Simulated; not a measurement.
Values are calculated unless marked as measured or tabulated.
Species: Md2+. Configuration: [Rn] 5f12 6d1 (not the ground configuration).

Level of theory: scalar-relativistic Kohn-Sham, PBE, spin-polarised, spherical densities, point nucleus; open shells are filled with parallel spins first (spin-orbit coupling, left out, can overturn this in heavy ions) (a radial shooting solver on a logarithmic mesh with Libxc functionals).

Energy parts (Ry):
| part | energy |
|---|---|
| total | -71305.9779 |
| kinetic | 88185.9290 |
| electron-nucleus | -184394.3359 |
| Hartree | 26024.1213 |
| exchange-correlation | -1121.6923 |

Orbitals (lengths in bohr, moments of r in powers of bohr; <r^-3> diverges for s and p1/2; r(max) is where P^2 peaks):
\begin{tabular}{lrrrrr}
orbital & occ. & eigenvalue (Ry) & r(max) & <r> & <r^-3> \\ \hline
1s up & 1 & -10783.23 & 0.006740 & 0.01176 & - \\
1s down & 1 & -10783.23 & 0.006740 & 0.01176 & - \\
2s up & 1 & -2093.318 & 0.04142 & 0.04938 & - \\
2s down & 1 & -2093.316 & 0.04142 & 0.04938 & - \\
2p up & 3 & -1669.532 & 0.03660 & 0.04751 & 71580 \\
2p down & 3 & -1669.530 & 0.03660 & 0.04751 & 71580 \\
3s up & 1 & -544.7082 & 0.1182 & 0.1278 & - \\
3s down & 1 & -544.6858 & 0.1182 & 0.1278 & - \\
3p up & 3 & -429.7043 & 0.1237 & 0.1346 & 18030 \\
3p down & 3 & -429.6801 & 0.1237 & 0.1346 & 18030 \\
3d up & 5 & -345.1953 & 0.1016 & 0.1231 & 1816 \\
3d down & 5 & -345.1757 & 0.1016 & 0.1231 & 1817 \\
4s up & 1 & -147.0069 & 0.2622 & 0.2743 & - \\
4s down & 1 & -146.9920 & 0.2622 & 0.2743 & - \\
4p up & 3 & -109.6590 & 0.2855 & 0.3003 & 4978 \\
4p down & 3 & -109.6468 & 0.2855 & 0.3003 & 4978 \\
4d up & 5 & -77.45397 & 0.2879 & 0.3102 & 465.5 \\
4d down & 5 & -77.44013 & 0.2879 & 0.3102 & 465.4 \\
4f up & 7 & -45.09930 & 0.2458 & 0.2995 & 107.7 \\
4f down & 7 & -45.07740 & 0.2458 & 0.2995 & 107.7 \\
5s up & 1 & -35.03420 & 0.5324 & 0.5552 & - \\
5s down & 1 & -34.96732 & 0.5322 & 0.5549 & - \\
5p up & 3 & -23.04542 & 0.5983 & 0.6319 & 1296 \\
5p down & 3 & -22.96146 & 0.5980 & 0.6314 & 1299 \\
5d up & 5 & -11.96148 & 0.6658 & 0.7281 & 102.2 \\
5d down & 5 & -11.86637 & 0.6654 & 0.7277 & 102.4 \\
5f up & 7 & -1.88821 & 0.7994 & 1.040 & 12.86 \\
5f down & 5 & -1.78999 & 0.7988 & 1.042 & 12.85 \\
6s up & 1 & -6.00995 & 1.111 & 1.215 & - \\
6s down & 1 & -5.91817 & 1.111 & 1.216 & - \\
6p up & 3 & -3.22586 & 1.358 & 1.543 & 197.1 \\
6p down & 3 & -3.14142 & 1.359 & 1.545 & 196.3 \\
6d up & 1 & -1.10050 & 1.992 & 2.490 & 6.501 \\
6d down & 0 & -1.02718 & 1.999 & 2.500 & 6.398 \\
\end{tabular}

The highest occupied level is 6d up at -14.973 eV. Summed over all electrons, <r^2> = 55.52 bohr^2, which gives a Langevin (diamagnetic) susceptibility term of -44 x 10^-6 cm^3/mol.

The calculation behind this took 0.3 s of wall time on one thread (processor not recorded).
